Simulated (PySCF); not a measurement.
C$_{2}$H$_{4}$N (SMILES [CH-]1CN1), charge -1, singlet, geometry from GFN2-xTB (in this run its highest filled SCF level lies above zero, so its values depend strongly on the basis, on diffuse functions most of all); PySCF with WB97M-V/6-31G*.

PySCF was given this input:
```python
from pyscf import gto, scf, dft

mol = gto.Mole()
mol.atom = '''
    C    -0.16079522   -0.43123962    0.82496890
    N    -0.04690199    0.84606507    0.03823031
    C    -0.06119334   -0.43157791   -0.65959021
    H     0.89857707    1.26186457    0.00389369
    H    -0.96343833   -0.59326471   -1.26661453
    H     0.87775281   -0.71036885    1.24431280
    H     0.84735364   -0.70378134   -1.24147629
'''
mol.basis = '6-31g*'
mol.charge = -1
mol.verbose = 4
mol.build()

mf = dft.RKS(mol)
mf.xc = 'wb97m_v'
mf.kernel()
```

Question: Write the output that PySCF gives for this input, abridged.

Answer: 
```
PySCF version 2.14.0

[INPUT] verbose = 4
[INPUT] num. atoms = 7
[INPUT] num. electrons = 24
[INPUT] charge = -1
[INPUT] spin (= nelec alpha-beta = 2S) = 0
[INPUT] symmetry False subgroup None
[INPUT] Mole.unit = angstrom
[INPUT] Symbol           X                Y                Z      unit          X                Y                Z       unit  Magmom
[INPUT]  1 C     -0.160795220000  -0.431239620000   0.824968900000 AA   -0.303858927939  -0.814924775862   1.558965282284 Bohr   0.0
[INPUT]  2 N     -0.046901990000   0.846065070000   0.038230310000 AA   -0.088631915797   1.598831265861   0.072244815557 Bohr   0.0
[INPUT]  3 C     -0.061193340000  -0.431577910000  -0.659590210000 AA   -0.115638653247  -0.815564051312  -1.246444851344 Bohr   0.0
[INPUT]  4 H      0.898577070000   1.261864570000   0.003893690000 AA    1.698064564114   2.384578443592   0.007358007714 Bohr   0.0
[INPUT]  5 H     -0.963438330000  -0.593264710000  -1.266614530000 AA   -1.820634581608  -1.121107821270  -2.393554567095 Bohr   0.0
[INPUT]  6 H      0.877752810000  -0.710368850000   1.244312800000 AA    1.658712415967  -1.342402573922   2.351410405291 Bohr   0.0
[INPUT]  7 H      0.847353640000  -0.703781340000  -1.241476290000 AA    1.601266310253  -1.329953984179  -2.346050178241 Bohr   0.0

nuclear repulsion = 68.6224803474057
number of shells = 26
number of NR pGTOs = 97
number of NR cGTOs = 50
basis = 6-31g*
ecp = {}

******** <class 'pyscf.dft.rks.RKS'> ********
method = RKS
initial guess = minao
damping factor = 0
level_shift factor = 0
DIIS = <class 'pyscf.scf.diis.CDIIS'>
diis_start_cycle = 1
diis_space = 8
diis_damp = 0
SCF conv_tol = 1e-09
SCF conv_tol_grad = None
SCF max_cycles = 50
direct_scf = True
direct_scf_tol = 1e-13
XC library pyscf.dft.libxc version 7.1.2
    S. Lehtola, C. Steigemann, M. J. T. Oliveira, and M. A. L. Marques,  SoftwareX 7, 1–5 (2018)
XC functionals = wb97m_v
    N. Mardirossian and M. Head-Gordon,  J. Chem. Phys. 144, 214110 (2016)
radial grids:
    Treutler-Ahlrichs [JCP 102, 346 (1995); DOI:10.1063/1.469408] (M4) radial grids

becke partition: Becke, JCP 88, 2547 (1988); DOI:10.1063/1.454033
pruning grids: <function nwchem_prune>
grids dens level: 3
symmetrized grids: False
atomic radii adjust function: <function treutler_atomic_radii_adjust>
** Following is NLC and NLC Grids **
NLC functional = wb97m_v
radial grids:
    Treutler-Ahlrichs [JCP 102, 346 (1995); DOI:10.1063/1.469408] (M4) radial grids

becke partition: Becke, JCP 88, 2547 (1988); DOI:10.1063/1.454033
pruning grids: <function nwchem_prune>
grids dens level: 3
symmetrized grids: False
atomic radii adjust function: <function treutler_atomic_radii_adjust>
small_rho_cutoff = 0
Set gradient conv threshold to 3.16228e-05
Initial guess from minao.
tot grids = 81376
tot grids = 81376
init E= -133.47561781287
  HOMO = -0.182763979421878  LUMO = 0.0992119279840571  gap/eV = 7.67296
cycle= 1 E= -133.088055019277  delta_E= 0.388  |g|= 0.45  |ddm|= 2.44
  HOMO = 0.115052510387073  LUMO = 0.38521616473846  gap/eV = 7.35153
cycle= 2 E= -133.118426809332  delta_E= -0.0304  |g|= 0.36  |ddm|= 1.13
  HOMO = 0.024173935680162  LUMO = 0.373254611352838  gap/eV = 9.49897
cycle= 3 E= -133.149420189985  delta_E= -0.031  |g|= 0.0377  |ddm|=  0.4
  HOMO = 0.0175247150202504  LUMO = 0.375786506205599  gap/eV = 9.74880
cycle= 4 E= -133.149743386633  delta_E= -0.000323  |g|= 0.0179  |ddm|= 0.0622
  HOMO = 0.0180476200659263  LUMO = 0.375047775794218  gap/eV = 9.71447
cycle= 5 E= -133.149823092016  delta_E= -7.97e-05  |g|= 0.00553  |ddm|= 0.0287
  HOMO = 0.0169471905776244  LUMO = 0.374828161717743  gap/eV = 9.73844
cycle= 6 E= -133.149836245207  delta_E= -1.32e-05  |g|= 0.00109  |ddm|= 0.0187
  HOMO = 0.0170007033897499  LUMO = 0.374836303659204  gap/eV = 9.73720
cycle= 7 E= -133.149837665747  delta_E= -1.42e-06  |g|= 0.000426  |ddm|= 0.00904
  HOMO = 0.0169829040173983  LUMO = 0.374847403104907  gap/eV = 9.73799
cycle= 8 E= -133.149837825233  delta_E= -1.59e-07  |g|= 0.000167  |ddm|= 0.00312
  HOMO = 0.0169772852606651  LUMO = 0.374841108771534  gap/eV = 9.73797
cycle= 9 E= -133.149837846322  delta_E= -2.11e-08  |g|= 4.95e-05  |ddm|= 0.00101
  HOMO = 0.0169806666869428  LUMO = 0.374847787874027  gap/eV = 9.73806
cycle= 10 E= -133.149837849561  delta_E= -3.24e-09  |g|= 1.76e-05  |ddm|= 0.000399
  HOMO = 0.0169780400719968  LUMO = 0.37484673952264  gap/eV = 9.73810
cycle= 11 E= -133.14983785004  delta_E= -4.78e-10  |g|= 4.61e-06  |ddm|= 0.000156
  HOMO = 0.0169793310411532  LUMO = 0.374847109774957  gap/eV = 9.73808
Extra cycle  E= -133.149837850064  delta_E= -2.37e-11  |g|= 3e-06  |ddm|= 2.59e-05
converged SCF energy = -133.149837850064
```
